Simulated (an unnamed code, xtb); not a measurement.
**Ranking isomers of C5H10Si**

4 gas-phase structures of C5H10Si, from a drawn sample of its isomers (lower ones may exist). Each was relaxed with GFN2-xTB; where two conformers were screened, the lower at r2SCAN-D4/def2-SVP is listed:

A. `C#C[Si@@H](C)CC`, a singlet
B. `C#CC[SiH](C)C`, a singlet
C. `C#C[Si](C)(C)C`, a singlet
D. `C#CC[SiH2]CC`, a singlet

Problem. Estimate their order in r2SCAN-D4/def2-SVP energy at these geometries, lowest first.

Solution. Calculated order at r2SCAN-D4/def2-SVP: C (0.0), A (12.2), B (12.5), D (25.4) kcal/mol. Less than 1 kcal/mol parts A and B, so the order within that pair means little.

Energies above the lowest of each column, in kcal/mol; the last columns are at B3LYP-D3(BJ)/def2-SVP geometries and were run for some of them only (a dash: not run or not comparable):

```tsv
structure	GFN2-xTB	HF/STO-3G	r2SCAN-D4/def2-SVP	B3LYP-D3(BJ)/def2-SVP	CCSD(T)/def2-SVP + ΔMP2/def2-TZVPP
C	8.3	0.0	0.0	0.0	0.0
A	4.8	12.7	12.2	11.3	13.0
B	3.4	16.4	12.5	12.0	15.4
D	0.0	28.5	25.4	–	–
```

CCSD(T)/def2-SVP + ΔMP2/def2-TZVPP puts C lowest of those it was run on; GFN2-xTB picks D. Flexible structures stand in one conformer each, not always the lowest. Frequencies (GFN2-xTB) were run for A, B, C alone. ΔMP2 is the change of the MP2 energy from the smaller to the larger basis.

Over these structures GFN2-xTB departs from r2SCAN-D4/def2-SVP by 8.9 kcal/mol on average once a common shift is removed. The r2SCAN-D4/def2-SVP energy: about 5.4 s on a shared host (unnamed code).

Hardware for the timed runs behind this: 2 threads of Arm Neoverse N1. The machines were shared with other jobs. The unnamed code was a development build.
